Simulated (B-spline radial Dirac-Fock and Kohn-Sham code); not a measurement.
# Electron momentum distribution of Pa⁷⁶⁺: Compton profiles

System: the Pa⁷⁶⁺ ion, configuration 1s2 2s2 2p6 3s2 3p3.

The computed values come from a radial B-spline solver: the impulse approximation on configuration-average Dirac-Fock orbitals. pz is in atomic units of momentum; subshell profiles are per electron, for a selection of subshells; open shells are spread over both j values by their weights.

```csv
pz,J total,J 3s1/2,J 3p1/2,J 3p3/2
0,0.3615,0.0534,0.0314,0.0342
0.8,0.3604,0.0529,0.0314,0.0342
1,0.3598,0.0527,0.0314,0.0342
1.2,0.3591,0.0523,0.0314,0.0342
1.4,0.3582,0.0520,0.0314,0.0342
1.6,0.3572,0.0515,0.0314,0.0342
1.8,0.3561,0.0510,0.0314,0.0342
2,0.3548,0.0504,0.0314,0.0342
2.5,0.3511,0.0488,0.0314,0.0342
3,0.3466,0.0469,0.0313,0.0341
4,0.3357,0.0425,0.0311,0.0337
5,0.3223,0.0374,0.0307,0.0331
7,0.2905,0.0267,0.0290,0.0306
10,0.2385,0.0138,0.0240,0.0239
15,0.1670,0.00542,0.0128,0.0109
20,0.1234,0.00485,0.00501,0.00377
30,0.07376,0.00270,0.00143,0.00187
40,0.04344,0.000693,0.00133,0.00149
60,0.01680,0.000163,0.000584,0.000419
100,0.004305,9.65e-05,7.65e-05,3.00e-05
```

J(0) = 0.3615. The 3s1/2 subshell gives the largest part, 30 %.

Mean momentum ⟨p⟩ by subshell (a.u.): 1s1/2 109, 2s1/2 39.3, 2p1/2 50.8, 2p3/2 41.4, 3s1/2 21.3, 3p1/2 25.1, 3p3/2 22.4.
